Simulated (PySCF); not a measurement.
H6As2GeO2, singlet, at a GFN2-xTB geometry, with bond 10-5 at 1.4 times its length.

The PySCF input:
```python
from pyscf import gto, scf, mcscf
import numpy

mol = gto.Mole()
mol.atom = '''
    O    -0.434795   -1.622215    1.317649
    Ge   -0.049849   -0.512412   -0.016110
    O     0.093081   -1.720777   -1.352594
    As    2.179778    0.396799    0.459629
    As   -2.061754    0.839033   -0.406148
    H    -0.480825   -2.531280    1.027927
    H     0.307956   -1.375363   -2.215237
    H     1.982016    1.439890   -0.620212
    H     1.564362    1.352223    1.443156
    H    -0.959474    2.094923   -1.710566
    H    -1.664996    1.737082    0.732445
'''
mol.basis = 'sto-3g'
mol.charge = 0
mol.spin = 0
mol.verbose = 4
mol.build()

mf = scf.RHF(mol)
mf.kernel()
mc = mcscf.CASSCF(mf, 3, 4)
mc.kernel()
occ = numpy.linalg.eigvalsh(mc.fcisolver.make_rdm1(mc.ci, mc.ncas, mc.nelecas))[::-1]
ss = mc.fcisolver.spin_square(mc.ci, mc.ncas, mc.nelecas)[0]
print('natural occupations', occ.round(4), ' <S^2>', round(ss, 4))
```

### Question
What does this run give for the nuclear repulsion energy, SCF-reference HOMO-LUMO gap, total energy, natural occupations of the active orbitals, SCF-reference Mulliken (on the basis functions themselves) charges in atom order, SCF-reference HOMO energy?

### Answer

The nuclear repulsion energy is 1051.0679 Eh and the SCF-reference HOMO-LUMO gap comes out as 12.00 eV. The total energy comes out as -6621.5081 Eh, the natural occupations of the active orbitals is 2.00, 1.83, 0.17 and the SCF-reference Mulliken (on the basis functions themselves) charges in atom order is O1 -0.47, Ge2 0.64, O3 -0.46, As4 0.18, As5 0.19, H6 0.18, H7 0.16, H8 -0.10, H9 -0.10, H10 -0.12, H11 -0.10. The SCF-reference HOMO energy is -6.58 eV.

### Question
Roughly what does it cost on one core?

### Answer
very roughly 26 core-seconds.
